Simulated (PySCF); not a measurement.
Nuclear quadrupole coupling in `O=CCS[SiH2][SiH2][SiH3]`

Species: C₂H₁₀OSSi₃.
Cartesian coordinates in Å at the GFN2-xTB level; atoms count from 1:
```xyz
17
C2H10OSSi3 angstrom
O      3.0110    1.4453    0.8211
C      3.3073    0.2925    0.9927
C      3.0516   -0.7978    0.0118
S      1.4520   -1.4452    0.6274
Si     0.0980    0.1511    0.0316
Si    -2.0437   -0.7045    0.2687
Si    -3.6756    0.8598   -0.2220
H      3.7061   -0.0673    1.9585
H      2.9291   -0.4407   -1.0090
H      3.7640   -1.6158    0.0732
H      0.5404    0.4429   -1.3332
H      0.4389    1.2960    0.8680
H     -2.2145   -1.2281    1.6323
H     -2.1985   -1.8970   -0.5793
H     -5.0345    0.3377   -0.0828
H     -3.5557    1.3533   -1.5957
H     -3.5828    2.0300    0.6528
```

Field gradients from the PBE0/pcSseg-1 density (PySCF, non-relativistic), principal values in atomic units, ordered |Vxx| ≤ |Vyy| ≤ |Vzz|:

```tsv
atom	Vxx	Vyy	Vzz
O1	0.4935	1.4934	-1.9869
S4	-0.0219	-2.2826	2.3045
```

Find the asymmetry η = (Vxx − Vyy)/Vzz and the couplings χ = eQV/h (234.96 MHz × Q in barn × V in au), with Q(17O) = −0.0256 b, Q(33S) = −0.0678 b.

| atom | environment | nucleus | η | χzz (MHz) | χxx (MHz) | χyy (MHz) |
| --- | --- | --- | --- | --- | --- | --- |
| O1 | aldehyde oxygen | 17O | 0.50 | 11.95 | -2.97 | -8.98 |
| S4 | sulfur bonded to C and Si | 33S | 0.98 | -36.71 | 0.35 | 36.36 |

At S4 η is above 0.9: Vyy and Vzz are nearly equal in size and opposite in sign, so a small change could swap them and flip the sign of χzz. The tensor is traceless: Vxx + Vyy + Vzz = 0.

What is Vzz at S4 in SI units (1 au = 9.71736 × 10²¹ V/m²)?

2.3045 au = 22.393 × 10²¹ V/m².

What couplings would deuterons (Q(2H) = 0.00286 b) have in place of the hydrogens, at this geometry?

```json
{"atom": "H8", "bonded to": "C2", "bond length (Å)": "1.105", "Vzz (au)": "0.2732", "η": "0.03", "χzz (kHz)": "184"}
{"atom": "H9", "bonded to": "C3", "bond length (Å)": "1.088", "Vzz (au)": "0.3053", "η": "0.02", "χzz (kHz)": "205"}
{"atom": "H10", "bonded to": "C3", "bond length (Å)": "1.086", "Vzz (au)": "0.3105", "η": "0.01", "χzz (kHz)": "209"}
{"atom": "H11", "bonded to": "Si5", "bond length (Å)": "1.464", "Vzz (au)": "0.1627", "η": "0.05", "χzz (kHz)": "109"}
{"atom": "H12", "bonded to": "Si5", "bond length (Å)": "1.458", "Vzz (au)": "0.1643", "η": "0.04", "χzz (kHz)": "110"}
{"atom": "H13", "bonded to": "Si6", "bond length (Å)": "1.471", "Vzz (au)": "0.1603", "η": "0.01", "χzz (kHz)": "108"}
{"atom": "H14", "bonded to": "Si6", "bond length (Å)": "1.471", "Vzz (au)": "0.1598", "η": "0.01", "χzz (kHz)": "107"}
{"atom": "H15", "bonded to": "Si7", "bond length (Å)": "1.462", "Vzz (au)": "0.1656", "η": "0.00", "χzz (kHz)": "111"}
{"atom": "H16", "bonded to": "Si7", "bond length (Å)": "1.465", "Vzz (au)": "0.1635", "η": "0.01", "χzz (kHz)": "110"}
{"atom": "H17", "bonded to": "Si7", "bond length (Å)": "1.464", "Vzz (au)": "0.1638", "η": "0.01", "χzz (kHz)": "110"}
```

One conformer (not necessarily the lowest) at the GFN2-xTB geometry, without solvent, vibrations or thermal averaging. GFN2-xTB bond lengths can be off by several hundredths of an ångström, more for odd bonds, and the gradients follow them. The small basis limits the accuracy of the gradients.

The PBE0/pcSseg-1 NMR shielding run behind this (17 atoms in its input) took 62 s on one thread of Arm Neoverse N1, with a peak memory of 0.88 GiB. The host was shared with other jobs, which can slow a run.
